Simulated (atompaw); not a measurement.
Building the PAW (atompaw) potential for arsenic (As) (PBE, scalar-relativistic).

atompaw 4.2.0.5 was run on this input:

```
As 33
GGA-PBE scalarrelativistic loggrid 1500 logderivrange -5 5 251
4 4 3 0 0 0
4 1 3
0 0 0
c
c
c
v
c
c
v
v
2
2.00 1.55 1.85 1.35
y
0.15
n
y
0.05
n
y
-2.55
n
bloechl sinc
3 0 vpsmatchnc
PWSCFOUT
UPFDX 0.0125d0 UPFXMIN -7.d0 UPFZMESH 33.d0
END
```

Command:

```bash
atompaw < As.input > As.log
```

The program printed (summary file):

```
[... start of the log left out ...]
   Valence                  :     -356.42937347159136

 PAW parameters:
       lmax =            2
         rc =    2.0000037236253863
        irc =         1063
   rc_shape =    1.5525204698859403
    rc_vloc =    1.8536732446462088
    rc_core =    1.3563517799632347
   Vloc: VPS match (norm-conservation) with l= 3;e=   0.0000E+00
   Projector type: Bloechl + Gram-Schmidt ortho.
   Sinc^2 compensation charge shape zeroed at   1.5525E+00

 Number of basis functions     6
 No.   n  nodes  l      Energy         Cp coeff         Occ
  1    4    3    0   -0.1065307E+01 -0.1735335E+02  0.2000000E+01
  2  999    4    0    0.1500000E+00 -0.2513761E+01  0.0000000E+00
  3    4    2    1   -0.3818266E+00 -0.1250009E+02  0.3000000E+01
  4  999    3    1    0.5000000E-01  0.8097949E+01  0.0000000E+00
  5    3    0    2   -0.2987393E+01  0.1168875E+02  0.1000000E+02
  6  999    1    2   -0.2550000E+01  0.1426889E+02  0.0000000E+00

 Eigenvalues of overlap operator (in the basis of projectors):
    1       -3.38927971E-02
    2        4.06185263E-03
    3        3.60261334E-01
    4        9.41327185E-01
    5        2.55257582E+00
    6        1.87732819E+01

The overlap operator has at least one negative eigenvalue!
It might be not positive definite...
Program is stopping.
This probably means that your projectors are too similar
or that your PAW basis is incomplete.
Advice: try to change your input parameters (f.i. : reference energies).
```

The run stopped because the overlap operator built from these waves and projectors is not positive definite.

The run took about 5.2 s on one core of a shared server CPU.
